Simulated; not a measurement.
## How the barrier moves along a series

1,2-elimination: in every member these bonds form or tighten: H–O; these break or loosen: H–O, O–Si. Only the spectator groups change.

Gas-phase electronic energies, without zero-point energy, by CCSD(T) at an estimated basis limit (MP2 extrapolated from triple and quadruple zeta, plus CCSD(T) − MP2 in triple zeta); the program, def2-TZVPP and QZVPP, frozen cores, on PBE0-D4/def2-TZVP structures. Extrapolation: Hartree–Fock as exp(−7.88 √X), correlation as X^−2.97. All energies, in kcal/mol, count from the reactant; the end structure is reached by relaxing down from the saddle. Brackets give SMILES, or, where every atom is bracketed, only which atoms are joined. Steps whose reference was doubtful or whose search ended elsewhere are left out.

| reactants | products | saddle | end structure | saddle by PBE0-D4/TZ |
| --- | --- | --- | --- | --- |
| SiH₃ClO₂ ([OH][SiH]([OH])[Cl]) | SiHClO ([O][SiH][Cl]) + H₂O, still joined by a dative O–Si bond | 53.75 | 49.97 | 51.81 |
| SiH₄O₂ ([OH][SiH2][OH]) | SiH₂O ([O][SiH2]) + H₂O, still joined by a dative O–Si bond | 53.22 | 50.92 | 51.38 |
| SiH₂Cl₂O₂ ([OH][Si]([OH])([Cl])[Cl]) | SiCl₂O ([O][Si]([Cl])[Cl]) + H₂O, still joined by a dative O–Si bond | ? | 50.14 | 52.62 |
| CH₆O₂Si ([CH3][SiH]([OH])[OH]) | CH₄OSi ([CH3][SiH][O]) + H₂O, still joined by a dative O–Si bond | 52.68 | 50.95 | 50.78 |
| CH₅ClO₂Si ([CH3][O][SiH]([OH])[Cl]) | SiHClO ([O][SiH][Cl]) + CH₄O ([CH3][OH]), still joined by a dative O–Si bond | 50.56 | 46.31 | 49.07 |

What is the height of the saddle for SiH₂Cl₂O₂ ([OH][Si]([OH])([Cl])[Cl])? (Judge from chemistry; the value comes from the calculation.)

By the calculation: 54.60 kcal/mol relative to the reactant, the highest of the series.

How do the PBE0-D4 saddles lie against the coupled-cluster estimate?

All lower, by 1.48 to 1.98 kcal/mol.

No T1 diagnostic of these runs exceeds 0.016.

For scale, one of the runs: CCSD(T)/def2-TZVPP, 247 basis functions, launched by `dft run in.yaml --threads 4 --pin off --events-out ev --progress --plain --max-ram 9574MiB`. The run took 4.7 min on 4 CPU threads of an AMD EPYC (shared host), with 5.1 GiB of host memory at its peak.
